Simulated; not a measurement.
Born–Oppenheimer molecular dynamics of C₂H₆O₂Sn (11 atoms, charge 0, multiplicity 1). It starts at the highest image of a converged band. Of that band: The profile has 3 maxima (images 1, 3, 5) with wells between them (images 2, 4): this band takes more than one step, which may be the mechanism or a detour left from its start path. Neighbouring images differ by up to 2.6 eV, so the band resolves the path poorly. A vibrational analysis at the climbing image gives one clearly imaginary mode, 1949i cm⁻¹: a first-order saddle point.

Level of theory: RKS PBE0-D4/def2-SVP.

```
ensemble                      : NVE (velocity Verlet)
time step                     : 0.5 fs
steps asked                   : 200
starting velocities drawn for : 300 K
seed                          : 9861
```

First frame:

```xyz
11
Properties=species:S:1:pos:R:3
O 0.688 0.714 1.823
C 0.958 -0.296 1.036
O 1.628 -1.272 1.493
C 0.515 -0.567 -0.302
Sn -1.248 0.333 -1.071
H 0.220 1.398 1.319
H 1.140 -1.718 0.435
H 1.362 -0.554 -1.004
H -1.465 1.796 -0.157
H -1.091 0.738 -2.726
H -2.643 -0.628 -0.826
```

(1) How far do the bonds stretch over the last three quarters of this one trajectory? (Pairs bonded in most of those frames.)

Results:

(1) 
```csv
bond,mean (Å),spread (Å),shortest,longest
O1–C2,1.342,0.050,1.26,1.44
O1–H6,0.973,0.024,0.93,1.01
C2–O3,1.342,0.027,1.31,1.40
C2–C4,1.375,0.024,1.34,1.41
O3–H7,0.992,0.075,0.87,1.10
C4–Sn5,2.156,0.086,2.00,2.29
C4–H8,1.115,0.011,1.09,1.14
Sn5–H9,1.735,0.035,1.67,1.79
Sn5–H10,1.714,0.014,1.69,1.74
Sn5–H11,1.717,0.019,1.69,1.75
```

Mean temperature of the second half: 978 K. The conserved energy stayed within 0.69 meV per atom of its start (net change 0.0031 meV per atom), so the integration is sound. The kinetic energy rose, since the run started high on the potential surface and went downhill. A run of 0.1 ps of so small a system gives no equilibrium averages. The orbitals stay closed-shell, which can raise the energy where a bond breaks towards radicals; this wasn't checked here.

Run time: 8.1 min on 2 threads of AMD EPYC 9R14 (Zen 4) (shared host), peak memory 0.28 GiB.
